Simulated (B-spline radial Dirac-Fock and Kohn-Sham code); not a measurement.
## Two-hole binding energies of Fm³⁺

System: the Fm³⁺ ion, configuration [Rn] 5f11, inside a Watson sphere of charge -3 and radius 2.4 Å (a model of the Madelung potential; inside it an electron's potential energy is raised by 18.0 eV).

Method: multi-electron Dirac-Fock with separately optimised hole states, Breit and Lamb-shift corrections added in first order. Computed with a radial finite-basis atomic code. U is the two-hole binding energy less the two single-hole energies, the effective repulsion of the holes after relaxation. Each two-hole energy is an average over J within one jj subconfiguration.

| holes | E(a) (eV) | E(b) (eV) | E(ab) (eV) | U (eV) |
| --- | --- | --- | --- | --- |
| 1s⁻² | 141938.5 | 141938.5 | 286268.6 | 2391.7 |
| 1s⁻¹ 2p1/2⁻¹ | 141938.5 | 26660.5 | 169351.3 | 752.3 |
| 2s⁻² | 27603.9 | 27603.9 | 55582.4 | 374.5 |
| 2s⁻¹ 2p1/2⁻¹ | 27603.9 | 26660.5 | ? | ? |
| 2s⁻¹ 3p1/2⁻¹ | 27603.9 | 6804.8 | 34571.8 | 163.1 |
| 2s⁻¹ 3p3/2⁻¹ | 27603.9 | 5434.8 | 33175.0 | 136.2 |
| 2p1/2⁻¹ 3p3/2⁻¹ | 26660.5 | 5434.8 | 32240.2 | 144.8 |
| 2p1/2⁻¹ 3d3/2⁻¹ | 26660.5 | 4774.2 | 31590.3 | 155.5 |
| 2p3/2⁻¹ 3s⁻¹ | 20885.9 | 7234.5 | 28266.1 | 145.7 |
| 3p1/2⁻¹ 3p3/2⁻¹ | 6804.8 | 5434.8 | 12339.5 | 99.8 |
| 3p3/2⁻² | 5434.8 | 5434.8 | 10964.1 | 94.4 |
| 3d5/2⁻² | 4513.9 | 4513.9 | 9137.5 | 109.6 |
| 4d5/2⁻² | 1024.5 | 1024.5 | 2089.1 | 40.1 |
| 5d3/2⁻¹ 5d5/2⁻¹ | 172.9 | 158.5 | 352.7 | 21.3 |

Question: Give the missing two-hole energy and U.

Answer: E(ab) = 54630.2 eV and U = 365.8 eV.
